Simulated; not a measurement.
The numbers below are computed, except where a source is named.
K3+, configuration [Ne] 3s2 3p3 3d1 (not the ground configuration).

Code: a radial shooting solver on a logarithmic mesh with Libxc functionals. Model: Dirac Kohn-Sham, BLYP, spin-unpolarised, spherical densities, finite nucleus; open shells are shared between the two j in proportion to 2j + 1; Fermi nuclear charge, rms radius 3.4349 fm.

Energy parts (hartree):
total: -598.33501
kinetic: 602.58769
electron-nucleus: -1400.07764
Hartree: 231.42678
exchange-correlation: -32.27185

Orbitals (lengths in bohr, moments of r in powers of bohr; <r^-3> diverges for s and p1/2):
orbital,occ.,eigenvalue (hartree),<r^4>,<r^-3>,<1/r>,small-component weight
1s1/2,2,-131.2624,0.0002011,-,18.72,4.60e-03
2s1/2,2,-14.63381,0.05611,-,3.813,7.58e-04
2p1/2,2,-12.03374,0.04716,-,3.738,7.38e-04
2p3/2,4,-11.92646,0.04831,154.1,3.702,7.32e-04
3s1/2,2,-2.69835,4.247,-,1.171,1.56e-04
3p1/2,1,-2.05898,6.110,-,1.065,1.34e-04
3p3/2,2,-2.04658,6.222,17.92,1.059,1.33e-04
3d3/2,0.4,-1.11616,16.13,1.311,0.8163,8.21e-05
3d5/2,0.6,-1.11522,16.19,1.303,0.8153,8.20e-05

The highest occupied level is 3d5/2 at -30.347 eV. The density falls to 0.001 e/bohr^3 at r = 3.06 bohr. Summed over all electrons, <r^2> = 13.22 bohr^2, which gives a Langevin (diamagnetic) susceptibility term of -10.5 x 10^-6 cm^3/mol. The electron density at the nucleus is 5202 e/bohr^3.

The run behind this took 0.1 s on one thread (processor not recorded).
